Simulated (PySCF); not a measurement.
Identify the unknown among the candidates.

All candidates are C6H9NS.

| technique | computed result |
| --- | --- |
| UV, first state | lowest singlet excitation: 3.51 eV (354 nm, f = 0.000) [TDDFT wB97X-D/def2-SVPD] |
| UV, strongest line | among the 8 lowest singlet transitions: S2 at 5.12 eV (242 nm, f = 0.273) [TDDFT wB97X-D/def2-SVPD] |
| Rotational structure | rotational constants A, B, C: 2.652, 1.183, 0.908 GHz [GFN2-xTB] |
| Triplet | lowest triplet excitation (Tamm–Dancoff): 3.23 eV [TDA wB97X-D/def2-SVPD] |
| Dipole | 4.86 D [wB97X-D/def2-SVPD] |
| Polarisability | 102.1 au [wB97X-D/def2-SVPD] |

Electronic properties: PySCF, gas phase, density fitting. Levels stand in brackets. Geometry: GFN2-xTB, one conformer, isolated molecule.

Problem. Which candidate is it?
A. `CCCc1cncs1`
B. `C#CCN(C)C(C)=S`
C. `CN(C)c1cccs1`

Solution. B. It is `C#CCN(C)C(C)=S`. Numbering: `[CH:1]#[C:2][CH2:3][N:4]([CH3:5])[C:6]([CH3:7])=[S:8]`. Its formula, C6H9NS, gives 3 degrees of unsaturation: 0 rings and 3 π bonds in the structure found. The optimised geometry has point group C1 and is an asymmetric top.

The others, at the same levels:
- `CCCc1cncs1` fails: its computed lowest singlet excitation is 5.46 eV (227 nm, f = 0.001) (against 3.51 eV), lowest triplet excitation (Tamm–Dancoff) is 3.86 eV (against 3.23 eV) and strongest line among the 8 lowest singlet transitions is S2 at 5.63 eV (220 nm, f = 0.142) (against S2 at 5.12 eV).
- `CN(C)c1cccs1` fails: its computed lowest singlet excitation is 4.93 eV (251 nm, f = 0.193) (against 3.51 eV), lowest triplet excitation (Tamm–Dancoff) is 3.46 eV (against 3.23 eV) and static isotropic polarisability is 97.4 au (against 102.1 au).

Each candidate is one conformer, not necessarily the lowest. Dipoles, sizes and rotational constants follow the conformer. The torsions of the flexible species, by atom-mapped SMILES:
- `[CH:1]#[C:2][CH2:3][N:4]([CH3:5])[C:6]([CH3:7])=[S:8]`: C2–C3–N4–C5 59°, C3–N4–C6–C7 179°
- `[CH3:1][CH2:2][CH2:3][c:4]1[cH:5][n:6][cH:7][s:8]1`: C1–C2–C3–C4 -64°, C2–C3–C4–C5 112°
- `[CH3:1][N:2]([CH3:3])[c:4]1[cH:5][cH:6][cH:7][s:8]1`: C1–N2–C4–C5 -18°

Time and hardware: 3 timed runs behind this (TDDFT wB97X-D/def2-SVPD; inputs of 17 atoms) took 57 s to 2 min of wall time each, on one thread of Arm Neoverse N1 or Arm Neoverse V1 (where recorded). Some hosts were shared with other jobs.
